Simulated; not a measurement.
Reactions of `CBNC`.

Program: an electronic-structure code. Geometries: PBE0-D4/def2-TZVP. ΔE: electronic, gas phase. CCSD(T)/CBS is the MP2 limit (def2-TZVPP, def2-QZVPP) plus CCSD(T) − MP2 in def2-TZVPP, frozen cores. This one scheme is used for every species, atoms too. No spin–orbit coupling; open shells (•) take unrestricted orbitals. Spin–orbit coupling would lower the free atoms: a little for B, C. def2 core potentials past Kr. Bonds to Ga, Nb, Se are less sure, by a few kJ/mol each and by 10 to 20 or more in all where they break to atoms, as the def2 sets lack core-valence functions. Scalar relativity is left out up to krypton. Each species was taken in one conformer, which may not be the lowest.

```
                                                            reaction  HF/CBS(def2) (eV)  MP2/CBS(def2) (eV)
                `CBNC` + `[OH][GaH][SeH]` → `C[O][GaH][SeH]` + `BNC`               0.95                1.13
                                        `CBNC` + HCl → `CNBCl` + CH₄              -1.03               -1.02
                                         `CBNC` + H₂ → `BC` + CH₃NH₂               1.09                1.46
                           `CBNC` + `O=C(O)O` → `CBOC(=O)O` + CH₃NH₂               0.21                0.38
                                         `CBNC` + H–F → `CNBF` + CH₄              -1.66               -1.35
`CBNC` + `[NH]=[Nb]([F])([F])[F]` → `C[N]=[Nb]([F])([F])[F]` + `BNC`               0.49                0.44
                           `CBNC` + `N[SiH3]` → `CB[SiH2]N` + CH₃NH₂               1.84                1.89
                                      `CBNC` → B• + 2 C• + 8 H• + N•              35.81               47.75
                                         `CBNC` + NH₃ → `CNBN` + CH₄              -1.01               -0.92
                                  `CBNC` → `BNC` + `[CH2]` (triplet)               3.42                5.10
```

Question: Give the CCSD(T)/CBS values in the same order. (Estimate.)

Answer: Computed: 1.07, -0.97, 1.40, 0.35, -1.37, 0.51, 1.82, 47.37, -0.89, 4.96 eV.

Largest T1 diagnostic: 0.021, for `[NH]=[Nb]([F])([F])[F]`.

Wall-clock times of runs on species here (2 to 12 atoms): PBE0-D4/def2-TZVPP single point (21 runs), 0.05 to 7.5 s each on 2 to 4 threads; CCSD(T)/def2-TZVPP single point (21 runs), 0.1 s to 10 min each on 2 to 4 threads, plus one NVIDIA H100 GPU for 2 of the runs; PBE0-D4/def2-TZVP relaxation (21 runs), 0.15 s to 2.5 min each on 2 to 4 threads; PBE0-D4/def2-TZVP vibrational analysis (19 runs), 0.15 s to 5.6 min each on 2 to 4 threads. They ran on various AMD EPYC, Arm Neoverse and Intel Xeon processors (where recorded). Some hosts and some GPUs were shared, and the program was a development build.
